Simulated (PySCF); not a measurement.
**Frontier orbitals and the lowest excitations**

Compound: C₉H₁₅B.
Structure used (PBE0-D3(BJ)/def2-SVP), in Å, numbered top down from 1:
```
atom  x, y, z in Å
C1    -0.7183   -1.6479   -0.1461
B2     0.4310   -0.8342   -0.8349
C3     0.0071    0.4562   -1.6174
C4    -0.3370    1.3523   -0.3814
C5    -1.4628    0.7084    0.4382
C6    -1.0249   -0.6442    1.0147
C7     0.2239   -0.4500    1.8843
C8     1.3668    0.1823    1.0797
C9     1.8022   -0.7768   -0.0778
C10    0.9045    1.5266    0.5027
H11   -1.6260   -1.7896   -0.7535
H12   -0.4195   -2.6177    0.2817
H13    0.8061    0.9371   -2.2032
H14   -0.8874    0.3518   -2.2512
H15   -0.6698    2.3423   -0.7375
H16   -2.3581    0.5760   -0.1922
H17   -1.7516    1.3838    1.2614
H18   -1.8393   -1.0528    1.6372
H19   -0.0224    0.1959    2.7443
H20    0.5477   -1.4195    2.2984
H21    2.2285    0.3523    1.7476
H22    2.6320   -0.3177   -0.6375
H23    2.1451   -1.7314    0.3510
H24    1.7201    1.9850   -0.0812
H25    0.6752    2.2223    1.3278
```

Method used: TDDFT CAM-B3LYP/def2-SVPD, vertical, gas phase, core orbitals frozen in the response (PySCF).

Kohn–Sham orbitals with the atoms that hold most of them (Löwdin shares over 4%, at most four atoms):

```
orbital  ε (eV)                            atoms
 HOMO-3  -10.12   C10 13%, C7 12%, C5 10%, C6 9%
 HOMO-2  -10.12  C5 13%, C7 12%, C10 10%, C8 10%
 HOMO-1   -8.84    C1 18%, B2 16%, C6 10%, C3 9%
   HOMO   -8.84    C9 16%, B2 16%, C3 13%, C8 9%
   LUMO    0.63      B2 38%, C9 6%, C1 6%, C3 6%
 LUMO+1    1.07                           B2 36%
 LUMO+2    1.98   H18 12%, H24 9%, C10 7%, C6 7%
```

Within 0.005 eV of a neighbour in this list lie HOMO-3/HOMO-2 and HOMO-1/HOMO (point group found: C3v); within a degenerate set the shares of single atoms can hang on how the components are chosen.

**Question.** The HOMO–LUMO gap is 9.47 eV. Where does the response calculation put the lowest singlet, and from which orbitals?

**Answer.** S1 is at 5.76 eV (f = 0.0029), 3.70 eV below the gap, made of HOMO-1/HOMO→LUMO (≥85%). S1/S2 lie within about 0.01 eV of each other. Without the coupling terms of the response equations the lowest excitation would equal the gap.

Next come S2 at 5.77 eV (f 0.0029), HOMO-1/HOMO→LUMO (≥85%); S3 at 7.31 eV (f 0.0051), HOMO-1/HOMO→LUMO+1 (≥84%); S4 at 7.31 eV (f 0.0051), HOMO-1/HOMO→LUMO+1 (≥84%); S5 at 7.68 eV (f 0.0023), HOMO-3/HOMO-2→LUMO (≥73%).

Orbitals of the list HOMO-3 to LUMO+2 that lie within 0.01 eV of each other are written together with a slash and their weights summed (≥ marks a lower bound); for degenerate orbitals outside that list single weights are arbitrary.

Löwdin shares depend on the basis, the more so with diffuse functions.

On Arm Neoverse V1, one thread, shared host with 32 logical CPUs at a one-minute load of 32, this took 8.7 min and 1.7 GiB of memory at its peak.
